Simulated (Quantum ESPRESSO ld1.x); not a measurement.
The einsteinium ion Es84+, configuration [Ne] 3s2 3p3. Method: Dirac Kohn-Sham, LDA (Slater exchange, VWN5 correlation), spin-unpolarised, spherical densities, point nucleus; open shells fill j = l - 1/2 first; computed with ld1.x of Quantum ESPRESSO 7.5.

Normalised radial functions P(r) = r R(r) (large component), r in bohr:

```
   r/bohr * 3d3/2, o 4p1/2, + 4p3/2 (the largest magnitude, 3.02, reaches the edge; | marks zero, & curves that meet)
0.0005716                             &o
0.0008062                             &o
 0.001146                             &o
  0.00163                             &o
 0.002299                             & o
 0.003269                             *+ o
 0.004649                             *+  o
  0.00661                             *  + o
 0.009324                             |*  +  o
  0.01326                             |*    +  o
  0.01885                             |  *     + o
  0.02659                             |     *   o+
  0.03781                             |    o   +  *
  0.05377                        o    |+                 *
  0.07645               o   +         |                         *
   0.1078               +   o         |                          *
   0.1533                             +       o          *
    0.218                             |       *          +  o
   0.3075                             |*             o  +
   0.4373                             *   o+
   0.6218                             &
```

3d3/2 (empty): eigenvalue -11698.9 eV, 0 radial nodes, <r> = 0.111 bohr, 90 % of the charge inside 0.170 bohr. 4p1/2 (empty): eigenvalue -7201.9 eV, 2 radial nodes at r = 0.0453, 0.134 bohr, <r> = 0.226 bohr, 90 % of the charge inside 0.324 bohr. 4p3/2 (empty): eigenvalue -6585.1 eV, 2 radial nodes at r = 0.0555, 0.152 bohr, <r> = 0.248 bohr, 90 % of the charge inside 0.354 bohr.

Run time: the run behind this took 0.63 s (wall time) on one thread (processor not recorded).
